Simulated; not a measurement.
The numbers below are computed, except where a source is named.
Species: the dubnium ion Db2+. Configuration: [Rn] 5f14 6d2 7s1.

Level of theory: scalar-relativistic Kohn-Sham, PBE, spin-polarised, spherical densities, finite nucleus; open shells are filled with parallel spins first (spin-orbit coupling, left out, can overturn this in heavy ions); Fermi nuclear charge, rms radius 5.96 fm (estimated from 0.836 A^(1/3) + 0.57 fm) (a radial shooting solver on a logarithmic mesh with Libxc functionals).

Energy parts (eV):
total: -1073418.78
kinetic: 1351023.39
electron-nucleus: -2796740.14
Hartree: 388702.71
exchange-correlation: -16404.74

Orbitals (lengths in bohr, moments of r in powers of bohr; r(90%) holds 90 % of the orbital's charge):
orbital,occ.,eigenvalue (eV),r(90%),<1/r>,<r^2>
1s up,1,-161646.2,0.0208,159.7,0.0001756
1s down,1,-161646.2,0.0208,159.7,0.0001756
2s up,1,-31916.69,0.0730,37.73,0.002575
2s down,1,-31916.64,0.0730,37.73,0.002575
2p up,3,-25020.36,0.0743,28.72,0.002515
2p down,3,-25020.31,0.0743,28.72,0.002515
3s up,1,-8401.895,0.177,13.66,0.01660
3s down,1,-8401.882,0.177,13.66,0.01660
3p up,3,-6541.533,0.192,11.20,0.01901
3p down,3,-6541.520,0.192,11.20,0.01901
3d up,5,-5250.965,0.181,10.19,0.01607
3d down,5,-5250.936,0.181,10.19,0.01607
4s up,1,-2316.412,0.368,5.990,0.07467
4s down,1,-2316.373,0.368,5.990,0.07467
4p up,3,-1712.434,0.408,5.039,0.09123
4p down,3,-1712.396,0.408,5.039,0.09123
4d up,5,-1220.524,0.431,4.531,0.09841
4d down,5,-1220.480,0.431,4.531,0.09841
4f up,7,-739.5161,0.428,4.187,0.09104
4f down,7,-739.4759,0.428,4.187,0.09104
5s up,1,-568.2416,0.725,2.803,0.2971
5s down,1,-568.1563,0.725,2.803,0.2971
5p up,3,-371.5528,0.836,2.345,0.3899
5p down,3,-371.4809,0.836,2.345,0.3899
5d up,5,-198.7705,0.977,1.982,0.5165
5d down,5,-198.6930,0.976,1.982,0.5161
5f up,7,-41.1001,1.40,1.463,0.9671
5f down,7,-40.8089,1.39,1.471,0.9500
6s up,1,-101.5035,1.58,1.206,1.379
6s down,1,-100.9828,1.57,1.211,1.367
6p up,3,-54.7155,2.03,0.9196,2.232
6p down,3,-53.5861,2.01,0.9295,2.189
6d up,2,-19.4558,3.25,0.5849,5.358
6d down,0,-17.4626,3.22,0.5938,5.254
7s up,1,-21.4792,3.90,0.4603,8.329
7s down,0,-19.2931,3.90,0.4590,8.355

The highest occupied level is 6d up at -19.456 eV. The density falls to 0.001 e/bohr^3 at r = 4.08 bohr. Spin moment in Bohr magnetons: 3. For comparison, the ionisation energy in NIST's Atomic Spectra Database is 23 eV (theoretical). In exact Kohn-Sham theory the highest level is minus the ionisation energy, but local and semilocal functionals leave it too shallow, through self-interaction and a potential that decays too fast; potentials with the right tail come closer. Summed over all electrons, <r^2> = 59.86 bohr^2, which gives a Langevin (diamagnetic) susceptibility term of -47.4 x 10^-6 cm^3/mol. The spin density at the nucleus is 787.9 e/bohr^3 (1s 2.5, 2s -1.7, 3s 1.3, 4s 1.2, 5s 1.5, 6s -61.1, 7s 844.2).

The calculation behind this took 0.71 s of wall time on one thread (processor not recorded).
